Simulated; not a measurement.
Problem. Hs I, configuration [Rn] 5f14 6d6 7s2. Method: non-relativistic Kohn-Sham, revTPSS, spin-polarised, spherical densities, point nucleus; open shells are filled with parallel spins first (spin-orbit coupling, left out, can overturn this in heavy ions); meta-GGA in the generalised Kohn-Sham scheme; relativity is left out, which matters for an element this heavy; computed with a radial shooting solver on a logarithmic mesh with Libxc functionals. Some entries of the table are withheld. Estimate them.

orbital,occ.,eigenvalue (eV),<r> (bohr)
1s down,1,-140212.1,0.01398
1s up,1,-140212.1,0.01398
2s up,1,-25120.72,0.05818
2s down,1,-25120.58,0.05818
2p up,3,-24425.97,0.04899
2p down,3,-24425.87,0.04899
3s up,1,-6678.522,0.1431
3s down,1,-6678.477,0.1431
3p up,3,-6328.245,0.1352
3p down,3,-6328.202,0.1352
3d up,5,-5678.081,0.1164
3d down,5,-5677.996,0.1164
4s up,1,-1839.156,0.2969
4s down,1,-1839.095,0.2969
4p up,3,-1668.441,0.2941
4p down,3,-1668.368,0.2941
4d up,5,-1349.190,0.2857
4d down,5,-1349.088,0.2857
4f up,7,-900.0520,0.2646
4f down,7,-899.9491,0.2646
5s up,1,-429.9559,0.5868
5s down,1,-429.7951,0.5869
5p up,3,-356.8918,0.6027
5p down,3,-356.7369,0.6028
5d up,5,-225.2907,0.6421
5d down,5,-225.1184,0.6419
6s up,1,-64.9748,1.277
6s down,1,-63.1836,1.268
5f up,7,(1),0.7642
5f down,7,(2),0.7609
6p up,3,(3),1.402
6p down,3,(4),1.393
6d up,5,-9.3634,1.922
6d down,1,-6.9753,1.978
7s up,1,-4.9029,(5)
7s down,1,-4.0327,(6)

Solution. 
(1) 5f up eigenvalue (eV): -60.4936
(2) 5f down eigenvalue (eV): -60.0919
(3) 6p up eigenvalue (eV): -42.6406
(4) 6p down eigenvalue (eV): -40.5175
(5) 7s up <r> (bohr): 3.566
(6) 7s down <r> (bohr): 3.799

Cost: the run behind this needed 0.47 s of wall time on one thread (processor not recorded).
